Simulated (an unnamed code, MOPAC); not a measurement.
Reaction (SMILES): C=C/C=[C-]\C -> C/C=[C-]\C=C

Wanted: isomerisation energy (enthalpy at 298 K), in kcal/mol. Set-up: 6-31G* and kin with 6d, 5d where marked; non-relativistic; spin-orbit terms left out; frozen cores in correlated levels; no dispersion term unless named. First-principles rows: single points at B3LYP-D3(BJ) geometries (unnamed code), with unscaled harmonic terms from B3LYP/6-31G* at its own minima. Semi-empirical rows: MOPAC heats of formation at their own minima for 298 K. Anions need diffuse functions, which STO-3G, LANL2DZ, def2-SVP, cc-pVDZ and Pople sets without + lack.

```csv
species,coefficient,"E at MP2/6-31G* (unnamed code), Eh","E at PBE/def2-TZVPD (unnamed code), Eh","H(298 K) - E, kcal/mol","heat of formation at PM3 (MOPAC), kcal/mol"
C=C/C=[C-]\C,-1,-193.90727,-194.45592,65.74,49.65
C=C/[C-]=C\C,+1,-193.91651,-194.46573,65.76,42.43
```

 1 Eh = 627.5095 kcal/mol.

**Question.** Compute it at each level from the table.

**Answer.** 
- MP2/6-31G*: the sum of coefficient times E is -0.00924 Eh, or -5.80 kcal/mol; the thermal terms add 0.02. Result: -5.8 kcal/mol.
- PBE/def2-TZVPD: the sum of coefficient times E is -0.00981 Eh, or -6.16 kcal/mol; the thermal terms add 0.02. Result: -6.1 kcal/mol.
- PM3: the sum of coefficient times heat of formation is -7.22 kcal/mol; it needs no thermal term.
